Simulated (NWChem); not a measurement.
System: C2H5AlClN; SMILES of its parts N#CC.[Cl][AlH2]

NWChem input:

```
start job
memory heap 200 mb stack 900 mb global 1100 mb
geometry units angstroms noautoz
  Al     1.061799     1.066836    -0.135320
  H      1.737376     1.064861    -1.577421
  H      1.949179     1.043737     1.186660
  Cl    -0.790086     2.147474     0.014310
  C     -0.622511    -3.246461    -0.087043
  C     -0.090720    -1.902809    -0.092221
  N      0.330279    -0.831373    -0.098755
  H     -1.720664    -3.207303    -0.046585
  H     -0.247053    -3.791913     0.790632
  H     -0.312412    -3.771902    -1.001702
end
basis spherical
  * library sto-3g
end
dft
  xc xtpss03 ctpss03
  iterations 150
  mulliken
end
task dft energy
```

Excerpt of the output:

```
             Northwest Computational Chemistry Package (NWChem) 7.3.0
             --------------------------------------------------------

 C1  symmetry detected

                             Geometry "geometry" -> ""
                             -------------------------

 Output coordinates in angstroms (scale by  1.889725989 to convert to a.u.)

  No.       Tag          Charge          X              Y              Z
 ---- ---------------- ---------- -------------- -------------- --------------
    1 Al                  13.0000     1.05201242     0.99058058    -0.00317096
    2 H                    1.0000     1.82668648     0.97902226    -1.39450485
    3 H                    1.0000     1.84506906     1.00092172     1.37761221
    4 Cl                  17.0000    -0.82214089     2.04280785     0.00041323
    5 C                    6.0000    -0.56526880    -3.34856174    -0.00585182
    6 C                    6.0000    -0.05506566    -1.99660122     0.00531408
    7 N                    7.0000     0.34889498    -0.91862434     0.01160616
    8 H                    1.0000    -1.66403458    -3.32679970    -0.04259937
    9 H                    1.0000    -0.24376311    -3.87518310     0.90415040
   10 H                    1.0000    -0.18398229    -3.88189400    -0.88847745

 Effective nuclear repulsion energy (a.u.)     230.8534298905

                                 NWChem DFT Module
                                 -----------------

 Summary of "ao basis" -> "ao basis" (spherical)
 ------------------------------------------------------------------------------
       Tag                 Description            Shells   Functions and Types
 ---------------- ------------------------------  ------  ---------------------
 Al                          sto-3g                  5        9   3s2p
 H                           sto-3g                  1        1   1s
 Cl                          sto-3g                  5        9   3s2p
 C                           sto-3g                  3        5   2s1p
 N                           sto-3g                  3        5   2s1p

            General Information
            -------------------
          SCF calculation type: DFT
          Wavefunction type:  closed shell.
          No. of atoms     :    10
          No. of electrons :    54
           Alpha electrons :    27
            Beta electrons :    27
          Charge           :     0
          Spin multiplicity:     1
          Use of symmetry is: off; symmetry adaption is: off
          Maximum number of iterations: 150
          AO basis - number of functions:    38
                     number of shells:    24
          Convergence on energy requested:  1.00D-06
          Convergence on density requested:  1.00D-05
          Convergence on gradient requested:  5.00D-04

              XC Information
              --------------
                  TPSS metaGGA Exchange Functional  1.000
             TPSS03 metaGGA Correlation Functional  1.000

             Grid Information
             ----------------
          Grid used for XC integration:  medium
          Radial quadrature: Mura-Knowles
          Angular quadrature: Lebedev.
          Tag              B.-S. Rad. Rad. Pts. Rad. Cut. Ang. Pts.
          ---              ---------- --------- --------- ---------
          Al                  1.25       88          12.0       590
          H                   0.35       45          12.0       434
          Cl                  1.00       88          12.0       590
          C                   0.70       49          12.0       434
          N                   0.65       49           8.0       434
          Grid pruning is: on
          Number of quadrature shells:   548
          Spatial weights used:  Erf1

      Superposition of Atomic Density Guess
      -------------------------------------

 Sum of atomic energies:        -823.72271913

      Non-variational initial energy
      ------------------------------

 Total energy =    -824.285740
 1-e energy   =   -1604.470462
 2-e energy   =     549.331292
 HOMO         =      -0.180774
 LUMO         =       0.265553

     ---------------------------------------------
      Total Density - Mulliken Population Analysis
     ---------------------------------------------

    Atom       Charge   Shell Charges
 -----------   ------   -------------------------------------------------------
    1 Al  13    11.77   2.00  1.98  5.77  1.01  1.01
    2 H    1     1.35   1.35
    3 H    1     1.35   1.35
    4 Cl  17    17.75   2.00  2.00  6.00  1.98  5.77
    5 C    6     6.01   1.99  1.26  2.76
    6 C    6     5.37   2.00  1.16  2.21
    7 N    7     7.64   2.00  1.68  3.96
    8 H    1     0.92   0.92
    9 H    1     0.92   0.92
   10 H    1     0.92   0.92

   convergence    iter        energy       DeltaE   RMS-Dens  Diis-err
 ---------------- ----- ----------------- --------- --------- ---------
 d= 0,ls=0.0,diis     1   -827.0195184098 -1.06D+03  5.86D-02  7.17D-01
 d= 0,ls=0.0,diis     2   -826.5537316628  4.66D-01  4.12D-02  4.12D+00
 d= 0,ls=0.0,diis     3   -827.1358217974 -5.82D-01  1.01D-02  9.31D-02
 d= 0,ls=0.0,diis     4   -827.1500903515 -1.43D-02  2.05D-03  3.97D-03
 d= 0,ls=0.0,diis     5   -827.1508349499 -7.45D-04  2.86D-04  7.55D-05
  Resetting Diis
 d= 0,ls=0.0,diis     6   -827.1508460749 -1.11D-05  7.08D-05  8.28D-06
 d= 0,ls=0.0,diis     7   -827.1508473115 -1.24D-06  4.93D-05  5.55D-07
 d= 0,ls=0.0,diis     8   -827.1508467774  5.34D-07  3.82D-05  4.75D-06
 d= 0,ls=0.0,diis     9   -827.1508473788 -6.01D-07  4.31D-06  3.50D-08

         Total DFT energy =     -827.150847378806
      One electron energy =    -1602.686600190454
           Coulomb energy =      611.277973981052
    Exchange-Corr. energy =      -66.595651059882
 Nuclear repulsion energy =      230.853429890478

 Numeric. integr. density =       54.000009398656

                       DFT Final Molecular Orbital Analysis
                       ------------------------------------

 Vector   25  Occ=2.000000D+00  E=-1.733459D-01
              MO Center=  1.2D+00,  1.1D+00,  2.6D-03, r^2= 3.2D+00
   Bfn.  Coefficient  Atom+Function         Bfn.  Coefficient  Atom+Function
  ----- ------------  ---------------      ----- ------------  ---------------
    11     -0.466648   3 H  s                10      0.462708   2 H  s
    20     -0.392908   4 Cl pz                9     -0.378421   1 Al pz
     5      0.205729   1 Al pz               30      0.126353   6 C  pz
    16      0.111042   4 Cl pz               37     -0.032407   9 H  s
    38      0.030901  10 H  s

 Vector   26  Occ=2.000000D+00  E=-1.287776D-01
              MO Center= -7.6D-01,  2.0D+00,  4.7D-04, r^2= 1.2D+00
   Bfn.  Coefficient  Atom+Function         Bfn.  Coefficient  Atom+Function
  ----- ------------  ---------------      ----- ------------  ---------------
    19      0.857016   4 Cl py               18      0.525601   4 Cl px
    15     -0.238424   4 Cl py               14     -0.146276   4 Cl px
    32      0.111532   7 N  s                 8      0.096091   1 Al py
    10     -0.064729   2 H  s                11     -0.065021   3 H  s
    34      0.058691   7 N  py               28     -0.047151   6 C  px

 Vector   27  Occ=2.000000D+00  E=-1.159326D-01
              MO Center= -3.7D-01,  1.8D+00, -7.7D-04, r^2= 2.4D+00
   Bfn.  Coefficient  Atom+Function         Bfn.  Coefficient  Atom+Function
  ----- ------------  ---------------      ----- ------------  ---------------
    20      0.939618   4 Cl pz               10      0.271345   2 H  s
    11     -0.271508   3 H  s                16     -0.260503   4 Cl pz
     9     -0.091045   1 Al pz                5      0.057569   1 Al pz
    30      0.042684   6 C  pz

 Vector   28  Occ=0.000000D+00  E= 1.204926D-02
              MO Center=  3.3D-02, -1.6D+00,  4.6D-03, r^2= 1.6D+00
   Bfn.  Coefficient  Atom+Function         Bfn.  Coefficient  Atom+Function
  ----- ------------  ---------------      ----- ------------  ---------------
    28      0.781911   6 C  px               33     -0.722996   7 N  px
    29     -0.292041   6 C  py               36      0.284891   8 H  s
    34      0.270673   7 N  py               38     -0.146510  10 H  s
    37     -0.137371   9 H  s                19      0.099807   4 Cl py
    18     -0.085972   4 Cl px                7     -0.069692   1 Al px

 Vector   29  Occ=0.000000D+00  E= 1.360764D-02
              MO Center=  1.3D-01, -1.6D+00,  9.9D-03, r^2= 1.6D+00
   Bfn.  Coefficient  Atom+Function         Bfn.  Coefficient  Atom+Function
  ----- ------------  ---------------      ----- ------------  ---------------
    30      0.833108   6 C  pz               35     -0.778370   7 N  pz
    37     -0.249604   9 H  s                38      0.244927  10 H  s
    10     -0.106965   2 H  s                11      0.101411   3 H  s
    25      0.058927   5 C  pz                9     -0.029926   1 Al pz

 Vector   30  Occ=0.000000D+00  E= 1.956612D-01
              MO Center=  1.4D-01, -1.3D+00,  1.4D-03, r^2= 3.9D+00
   Bfn.  Coefficient  Atom+Function         Bfn.  Coefficient  Atom+Function
  ----- ------------  ---------------      ----- ------------  ---------------
    27      1.109148   6 C  s                32     -0.702495   7 N  s
    24     -0.643801   5 C  py               22     -0.539537   5 C  s
     6      0.492723   1 Al s                 8     -0.407584   1 Al py
     7     -0.264562   1 Al px               23     -0.256081   5 C  px
    34      0.209860   7 N  py               11     -0.199458   3 H  s

     ---------------------------------------------
      Total Density - Mulliken Population Analysis
     ---------------------------------------------

[...]
```

Level: TPSS/STO-3G. Coordinates come from a PBE0/def2-SVP optimisation.
